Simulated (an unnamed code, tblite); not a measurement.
Removing and adding an electron: BeMe(vinyl) (C3H6Be). The state is a singlet with charge 0. Geometry: PBE0-D4/def2-TZVP. The unnamed code, gas phase; energy differences of separate SCF runs; the oxidised species was run as a doublet alone; the reduced species was run as a doublet alone.

```xyz
10

Be    0.228   -0.460    0.067
C     0.669   -1.772   -0.882
H     1.307   -1.477   -1.722
H    -0.201   -2.285   -1.306
H     1.228   -2.519   -0.307
C    -0.215    0.857    1.005
C    -0.819    1.939    0.504
H    -0.028    0.891    2.081
H    -1.062    2.034   -0.553
H    -1.107    2.793    1.115
```

The xTB rows come from tblite. HOMO above LUMO, or a gap near zero within one spin, warns that the state may not be the lowest or that an electron is smeared out.

Task: Estimate orbital energies and vertical ionisation energies and electron affinities at: GFN1-xTB; GFN2-xTB; PBE-D4/def2-TZVP; PBE-D4/def2-TZVPD; r2SCAN-D4/def2-TZVP; r2SCAN-D4/def2-TZVPD; PBE0-D4/def2-TZVP; PBE0-D4/def2-TZVPD.

Result: 
```tsv
level	−HOMO (eV)	vertical IE (eV)	−LUMO (eV)	vertical EA (eV)	HOMO–LUMO gap (eV)	IE − EA (eV)	remarks
GFN1-xTB	11.29	14.36	7.16	3.82	4.13	10.54	–
GFN2-xTB	9.85	13.01	6.21	2.64	3.65	10.37	–
PBE-D4/def2-TZVP	6.71	9.78	1.66	–	5.04	–	gap within one spin near zero (+1 doublet)
PBE-D4/def2-TZVPD	6.73	–	1.71	-0.63	5.02	–	HOMO above zero (-1 doublet), gap within one spin near zero (-1 doublet)
r2SCAN-D4/def2-TZVP	6.89	9.82	1.41	–	5.49	–	–
r2SCAN-D4/def2-TZVPD	6.91	–	1.43	-0.72	5.48	–	HOMO above zero (-1 doublet)
PBE0-D4/def2-TZVP	7.79	10.02	0.72	–	7.06	–	–
PBE0-D4/def2-TZVPD	7.81	–	0.77	-0.77	7.03	–	HOMO above zero (-1 doublet)
```

   A HOMO above zero means that the electron is unbound at that level or that self-interaction error raises the level; the energy of removing that electron tells which. Raw xTB energy differences between charge states are shifted by several eV; the methods need an empirical correction for them. A negative affinity means that the extra electron isn't bound; its size then hangs on the basis.

Cost: timed runs behind this (inputs of 10 atoms), on Intel Xeon at 2.5 GHz. Among them: PBE0-D4/def2-TZVP single point in the unnamed code (2 runs), 4.6 to 10 s each on 4 threads; PBE-D4/def2-TZVPD single point in the unnamed code (2 runs), 5.5 to 24 s each on 4 threads; r2SCAN-D4/def2-TZVPD single point in the unnamed code (2 runs), 7 to 52 s each on 4 threads. Each time covers all that its run computed. The hosts were shared, and the unnamed code was a development build.
